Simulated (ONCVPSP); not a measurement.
## francium (Fr) ONCV: all-electron and pseudo phase curves

```
Element                 : francium
Generator               : ONCVPSP 4.0.1
Type                    : optimised norm-conserving Vanderbilt (ONCV)
Functional              : LDA (Perdew-Zunger)
Relativity              : fully relativistic
Frozen core             : [Xe] 4f14 5d10
Valence charge          : 9
Reference configuration : 6s2 6p6 7p1
Partial waves           : 6s: rc 2.60 bohr, ncon 3, nbas 7, qcut 5.6 1/bohr, 2 projectors, debl 3.8 Ha; 6p+7p: rc 2.90 bohr, ncon 5, nbas 9, qcut 4.8 1/bohr, 2 projectors; d scattering state at 0.02 Ha: rc 2.25 bohr, ncon 4, nbas 9, qcut 4.6 1/bohr, 2 projectors, debl 1.8 Ha
Local potential         : polynomial inside 1.65 bohr (lpopt 5, dvloc0 6 Ha)
Core correction         : none
```

Open shells are filled in proportion to 2j + 1.

The phase is arctan(r·R′/R) of the radial function R(r), unwrapped; energies in Ha, scanned from -3 to 5 Ha. A pole is an energy at which the radial function vanishes at the test radius. The pseudo phase is shifted by a multiple of π to meet the all-electron one at the reference energy, and phase errors are pseudo minus all-electron; the curves can meet again beyond the range given. Levels narrower than the energy grid can be missing from the lists of poles.

**Question.** For each channel, where are the poles, and over which energies does the pseudopotential scatter like the atom?

**Answer.**

```
channel  radius (bohr)  reference energy (Ha)  poles, all-electron  poles, pseudo  unbroken range about the reference energy with phases within 0.05 rad  phase error 1 Ha above the reference energy (rad)
      s           2.63                  -1.10          -0.84, 3.18    -0.84, 3.17                                                              below 4.5                                             -0.002
   p3/2           2.95                  -0.05          -0.09, 3.12    -0.09, 2.99                                                              below 3.7                                             -0.005
   p1/2           2.95                  -0.05          -0.40, 2.65    -0.40, 2.60                                                              below 3.6                                             -0.003
   d5/2           2.28                   0.02          -2.04, 2.51           2.47                                                            -1.6 to 3.2                                             -0.003
   d3/2           2.28                   0.02          -2.23, 2.36           2.34                                                            -1.8 to 3.2                                             -0.002
```

Phases in the d3/2 channel:

```json
{"E (Ha)": "-2.98", "all-electron": "1.310", "pseudo": "-1.790"}
{"E (Ha)": "-2.76", "all-electron": "1.279", "pseudo": "-1.801"}
{"E (Ha)": "-2.54", "all-electron": "1.208", "pseudo": "-1.814"}
{"E (Ha)": "-2.32", "all-electron": "-0.383", "pseudo": "-1.828"}
{"E (Ha)": "-2.10", "all-electron": "-1.736", "pseudo": "-1.846"}
{"E (Ha)": "-1.88", "all-electron": "-1.813", "pseudo": "-1.867"}
{"E (Ha)": "-1.66", "all-electron": "-1.858", "pseudo": "-1.892"}
{"E (Ha)": "-1.44", "all-electron": "-1.901", "pseudo": "-1.925"}
{"E (Ha)": "-1.22", "all-electron": "-1.949", "pseudo": "-1.967"}
{"E (Ha)": "-1.00", "all-electron": "-2.011", "pseudo": "-2.024"}
{"E (Ha)": "-0.78", "all-electron": "-2.096", "pseudo": "-2.105"}
{"E (Ha)": "-0.56", "all-electron": "-2.223", "pseudo": "-2.229"}
{"E (Ha)": "-0.34", "all-electron": "-2.429", "pseudo": "-2.433"}
{"E (Ha)": "-0.12", "all-electron": "-2.782", "pseudo": "-2.783"}
{"E (Ha)": "0.10", "all-electron": "-3.308", "pseudo": "-3.308"}
{"E (Ha)": "0.32", "all-electron": "-3.807", "pseudo": "-3.810"}
{"E (Ha)": "0.54", "all-electron": "-4.126", "pseudo": "-4.129"}
{"E (Ha)": "0.76", "all-electron": "-4.312", "pseudo": "-4.315"}
{"E (Ha)": "0.98", "all-electron": "-4.429", "pseudo": "-4.431"}
{"E (Ha)": "1.20", "all-electron": "-4.508", "pseudo": "-4.510"}
{"E (Ha)": "1.42", "all-electron": "-4.566", "pseudo": "-4.567"}
{"E (Ha)": "1.64", "all-electron": "-4.611", "pseudo": "-4.611"}
{"E (Ha)": "1.86", "all-electron": "-4.647", "pseudo": "-4.647"}
{"E (Ha)": "2.08", "all-electron": "-4.678", "pseudo": "-4.678"}
{"E (Ha)": "2.30", "all-electron": "-4.705", "pseudo": "-4.707"}
{"E (Ha)": "2.52", "all-electron": "-4.731", "pseudo": "-4.735"}
{"E (Ha)": "2.74", "all-electron": "-4.755", "pseudo": "-4.765"}
{"E (Ha)": "2.96", "all-electron": "-4.781", "pseudo": "-4.800"}
{"E (Ha)": "3.18", "all-electron": "-4.807", "pseudo": "-4.846"}
{"E (Ha)": "3.40", "all-electron": "-4.837", "pseudo": "-4.919"}
{"E (Ha)": "3.62", "all-electron": "-4.873", "pseudo": "-5.075"}
{"E (Ha)": "3.84", "all-electron": "-4.918", "pseudo": "-5.656"}
{"E (Ha)": "4.06", "all-electron": "-4.979", "pseudo": "-7.146"}
{"E (Ha)": "4.28", "all-electron": "-5.070", "pseudo": "-7.553"}
{"E (Ha)": "4.50", "all-electron": "-5.224", "pseudo": "-7.678"}
{"E (Ha)": "4.72", "all-electron": "-5.531", "pseudo": "-7.740"}
{"E (Ha)": "4.94", "all-electron": "-6.167", "pseudo": "-7.778"}
```

Time and hardware: the ONCVPSP run behind this took 11 s of wall time on one thread (processor not recorded).
